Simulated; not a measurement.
Kinetic energies: the exact non-interacting value of the Kohn-Sham orbitals and orbital-free approximations, in hartree. Species: Lr3+ [Rn] 5f14; Be+ [He] 2s1; N3+ [He] 2s2; He+ 1s1. All-electron calculation, non-relativistic Kohn-Sham, exchange-only LDA, spin-polarised, spherical densities, point nucleus. Program: a radial shooting solver on a logarithmic mesh with Libxc functionals. Every spin shell is full or empty, so the densities are truly spherical. Functionals are evaluated on that one density, not self-consistently.

functional       Lr3+      Be+      N3+      He+
exact         33539.2  13.9425  50.4283  1.91259
Thomas-Fermi    32116   12.538   45.078   1.7473
TF + vW/9       33327   14.022   50.112   1.9598
TF + vW/5       34295   15.210   54.140   2.1298
LC94            33552   13.995   50.127   1.9507
APBEK           33557   13.989   50.142   1.9479
Perdew 92       33329   14.025   50.122   1.9602
Pearson         33284   13.388   48.050   1.8634
LKT             38392   21.848   76.166   3.1020
Ernzerhof       33388   14.411   51.101   2.0329

Run times: 4 timed runs behind this took 0.05 to 0.28 s of wall time each, on one thread (processor not recorded).
